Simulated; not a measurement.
Reactions of C2H10N2Si (`CC(N)[SiH2]N`).

Calculated with an electronic-structure code (gas phase, PBE0-D4/def2-TZVP geometries, no zero-point term in ΔE). CCSD(T)/CBS adds triple-zeta CCSD(T) − MP2 to the extrapolated MP2 energy (def2 sets, frozen cores). This one scheme is used for every species, atoms too. Functionals use def2-TZVPP. Open shells (•) are unrestricted, without spin–orbit coupling. Spin–orbit coupling would lower the free atoms: a little for C, Si. Each species was taken in one conformer, which may not be the lowest.

```
                                                       reaction  ωB97M-V (kJ/mol)  CCSD/CBS(def2) (kJ/mol)  CCSD(T)/CBS(def2) (kJ/mol)
                     `CC(N)[SiH2]N` → 2 C• + 10 H• + 2 N• + Si•              5382                     5293                        5361
    `CC(N)[SiH2]N` + `N[SiH](O)F` → `N[SiH2]O[SiH](N)F` + `CCN`              -137                     -142                        -139
                                 `CC(N)[SiH2]N` → `C[SiH](N)CN`               -45                      -43                         -43
      `CC(N)[SiH2]N` + `CB[SiH3]` → `N[SiH2][SiH3]` + `CBC(C)N`               -24                      -25                         -25
                      `CC(N)[SiH2]N` + PH₃ → `N[SiH2]P` + `CCN`               -24                      -28                         -28
                    `CC(N)[SiH2]N` + H–F → `CC(N)F` + `N[SiH3]`                12                       21                          24
                                  `CC(N)[SiH2]N` → `CN[SiH2]CN`                46                       47                          48
              `CC(N)[SiH2]N` + SiH₄ → `N[SiH2]C(N)[SiH3]` + CH₄               -37                      -34                         -36
`CC(N)[SiH2]N` + `O[Si](F)(F)F` → `CO[Si](F)(F)F` + `NC[SiH2]N`                57                       59                          61
        `CC(N)[SiH2]N` + `C[SiH2]O` → `C[SiH2]O[SiH2]N` + `CCN`              -139                     -145                        -141
```

Largest T1 diagnostic: 0.013, for PH₃.

Wall times of runs on species here (2 to 15 atoms): PBE0-D4/def2-TZVPP single point (22 runs), 0.15 to 8.5 s each on 2 to 4 threads, plus one NVIDIA H100 GPU for 2 of the runs; wB97M-V/def2-TZVPP single point (22 runs), 0.55 to 19 s each on 2 to 4 threads, plus one NVIDIA H100 GPU for 2 of the runs; PBE0-D4/def2-TZVP relaxation (22 runs), 0.76 s to 2.2 min each on 2 to 4 threads, plus one NVIDIA H100 GPU for 2 of the runs; PBE0-D4/def2-TZVP vibrational analysis (13 runs), 1.2 s to 2.1 min each on 2 to 4 threads. They ran on various AMD EPYC, Arm Neoverse and Intel Xeon processors (where recorded). Some hosts and some GPUs were shared, and the program was a development build.
